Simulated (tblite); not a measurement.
Parent: `[CH2:1]=[CH:2][C:3](=[CH2:4])[SiH2:5][PH2:6]` with C1–C2–C3–C4 180°, C2–C3–Si5–P6 175°, C3–Si5–P6–H 178° and 85°, C4H9PSi.

Structures optimised with GFN2-xTB, isolated species. One conformer each, not checked by frequencies here.

| coordinate of the parent | value |
| --- | --- |
| C1=C2 | 1.326 Å |
| C2–C3 | 1.454 Å |
| C3=C4 | 1.335 Å |
| C3–Si5 | 1.895 Å |
| Si5–P6 | 2.243 Å |
| C1–C2–C3 | 125.5° |
| C2–C3–C4 | 119.7° |
| C2–C3–Si5 | 120.2° |
| C4–C3–Si5 | 120.1° |
| C3–Si5–P6 | 107.1° |

Q: How does the shared frame change in `[CH2:1]=[CH:2][C:3](=[CH2:4])[Si@H:5]([PH2:6])[CH:7]1[CH2:8][CH2:9]1` with C1–C2–C3–C4 179°, C2–C3–Si5–P6 -50°, C3–Si5–P6–H -121° and -28°, C3–Si5–C7–C8 -84°, C7H13PSi? Atoms pair as C1 = C1, C2 = C2, C3 = C3, C4 = C4, Si5 = Si5, P6 = P6 (parent first).

A: 
```json
{"parent": "C1=C2", "relative": "C1=C2", "value in the relative": "1.327 Å", "change": "+0.001"}
{"parent": "C2–C3", "relative": "C2–C3", "value in the relative": "1.454 Å", "change": "0.000"}
{"parent": "C3=C4", "relative": "C3=C4", "value in the relative": "1.336 Å", "change": "+0.001"}
{"parent": "C3–Si5", "relative": "C3–Si5", "value in the relative": "1.900 Å", "change": "+0.005"}
{"parent": "Si5–P6", "relative": "Si5–P6", "value in the relative": "2.256 Å", "change": "+0.013"}
{"parent": "C1–C2–C3", "relative": "C1–C2–C3", "value in the relative": "125.4°", "change": "-0.1"}
{"parent": "C2–C3–C4", "relative": "C2–C3–C4", "value in the relative": "119.5°", "change": "-0.2"}
{"parent": "C2–C3–Si5", "relative": "C2–C3–Si5", "value in the relative": "119.5°", "change": "-0.7"}
{"parent": "C4–C3–Si5", "relative": "C4–C3–Si5", "value in the relative": "121.0°", "change": "+0.9"}
{"parent": "C3–Si5–P6", "relative": "C3–Si5–P6", "value in the relative": "111.3°", "change": "+4.2"}
```

Of the parent's bonds, Si5–P6 changes most (+0.013 Å). Bonds of the relative outside the shared frame: Si5–C7 1.889, C7–C8 1.502, C8–C9 1.491, C7–C9 1.502 Å.

Q: How does the shared frame change in `[CH2:1]=[CH:2][C:3](=[CH2:4])[Si@@H:5]([PH2:6])[S:7][SiH3:8]` with C1–C2–C3–C4 172°, C2–C3–Si5–P6 62°, C3–Si5–P6–H 106° and 13°, C3–Si5–S7–Si8 74°, C4H11PSSi2? Atoms pair as C1 = C1, C2 = C2, C3 = C3, C4 = C4, Si5 = Si5, P6 = P6 (parent first).

A: 
```
   parent   relative  value in the relative  change
    C1=C2      C1=C2                1.326 Å   0.000
    C2–C3      C2–C3                1.454 Å   0.000
    C3=C4      C3=C4                1.335 Å   0.000
   C3–Si5     C3–Si5                1.896 Å  +0.001
   Si5–P6     Si5–P6                2.245 Å  +0.002
 C1–C2–C3   C1–C2–C3                 125.2°    -0.3
 C2–C3–C4   C2–C3–C4                 120.2°    +0.5
C2–C3–Si5  C2–C3–Si5                 118.1°    -2.1
C4–C3–Si5  C4–C3–Si5                 121.7°    +1.6
C3–Si5–P6  C3–Si5–P6                 113.0°    +5.9
```

No shared bond changes by more than 0.004 Å. Bonds of the relative outside the shared frame: Si5–S7 2.165, S7–Si8 2.143 Å.

Q: How does the shared frame change in `[CH2:1]=[CH:2][C:3](=[CH2:4])[Si@H:5]([PH2:6])[CH2:7][CH2:8][CH3:9]` with C1–C2–C3–C4 -178°, C2–C3–Si5–P6 -174°, C3–Si5–P6–H -53° and 40°, C3–Si5–C7–C8 160°, Si5–C7–C8–C9 66°, C7H15PSi? Atoms pair as C1 = C1, C2 = C2, C3 = C3, C4 = C4, Si5 = Si5, P6 = P6 (parent first).

A: 
```csv
parent,relative,value in the relative,change
C1=C2,C1=C2,1.326 Å,0.000
C2–C3,C2–C3,1.455 Å,+0.001
C3=C4,C3=C4,1.335 Å,0.000
C3–Si5,C3–Si5,1.906 Å,+0.011
Si5–P6,Si5–P6,2.251 Å,+0.008
C1–C2–C3,C1–C2–C3,125.8°,+0.3
C2–C3–C4,C2–C3–C4,119.0°,-0.7
C2–C3–Si5,C2–C3–Si5,120.2°,0.0
C4–C3–Si5,C4–C3–Si5,120.8°,+0.7
C3–Si5–P6,C3–Si5–P6,114.9°,+7.8
```

Of the parent's bonds, C3–Si5 changes most (+0.011 Å). Bonds of the relative outside the shared frame: Si5–C7 1.914, C7–C8 1.526, C8–C9 1.521 Å.

Q: How does the shared frame change in `[CH2:1]=[CH:2][C:3](=[CH2:4])[Si@H:5]([PH2:6])[N:7]=[CH2:8]` with C1–C2–C3–C4 -178°, C2–C3–Si5–P6 -54°, C3–Si5–P6–H -23° and -116°, C3–Si5–N7–C8 -137°, C5H10NPSi? Atoms pair as C1 = C1, C2 = C2, C3 = C3, C4 = C4, Si5 = Si5, P6 = P6 (parent first).

A: 
| parent | relative | value in the relative | change |
| --- | --- | --- | --- |
| C1=C2 | C1=C2 | 1.327 Å | +0.001 |
| C2–C3 | C2–C3 | 1.453 Å | -0.001 |
| C3=C4 | C3=C4 | 1.335 Å | 0.000 |
| C3–Si5 | C3–Si5 | 1.893 Å | -0.002 |
| Si5–P6 | Si5–P6 | 2.256 Å | +0.013 |
| C1–C2–C3 | C1–C2–C3 | 125.5° | 0.0 |
| C2–C3–C4 | C2–C3–C4 | 119.7° | 0.0 |
| C2–C3–Si5 | C2–C3–Si5 | 119.0° | -1.2 |
| C4–C3–Si5 | C4–C3–Si5 | 121.2° | +1.1 |
| C3–Si5–P6 | C3–Si5–P6 | 112.1° | +5.0 |

Of the parent's bonds, Si5–P6 changes most (+0.013 Å). Bonds of the relative outside the shared frame: Si5–N7 1.722, N7=C8 1.249 Å.

Q: How does the shared frame change in `[CH2:1]=[CH:2][C:3](=[CH2:4])[Si@@H:5]([NH2:6])[PH2:7]` with C1–C2–C3–C4 -174°, C2–C3–Si5–N6 64°, C3–Si5–N6–H 165° and -51°, C3–Si5–P7–H -80° and -172°, C4H10NPSi? Atoms pair as C1 = C1, C2 = C2, C3 = C3, C4 = C4, Si5 = Si5, P6 = P7 (parent first).

A: 
```tsv
parent	relative	value in the relative	change
C1=C2	C1=C2	1.327 Å	+0.001
C2–C3	C2–C3	1.452 Å	-0.002
C3=C4	C3=C4	1.334 Å	-0.001
C3–Si5	C3–Si5	1.894 Å	-0.001
Si5–P6	Si5–P7	2.250 Å	+0.007
C1–C2–C3	C1–C2–C3	125.6°	+0.1
C2–C3–C4	C2–C3–C4	119.7°	0.0
C2–C3–Si5	C2–C3–Si5	120.3°	+0.1
C4–C3–Si5	C4–C3–Si5	120.0°	-0.1
C3–Si5–P6	C3–Si5–P7	108.7°	+1.6
```

Of the parent's bonds, Si5–P6 changes most (+0.007 Å). Bonds of the relative outside the shared frame: Si5–N6 1.727 Å.

All values are computed, not measured.

Time and hardware: 6 timed runs behind this (GFN2-xTB geometry optimisation; inputs of 15 to 24 atoms) took 0.86 to 5.5 s of wall time each (median 2.8 s), on one thread of Arm Neoverse N1. The hosts were shared with other jobs, which can slow a run.
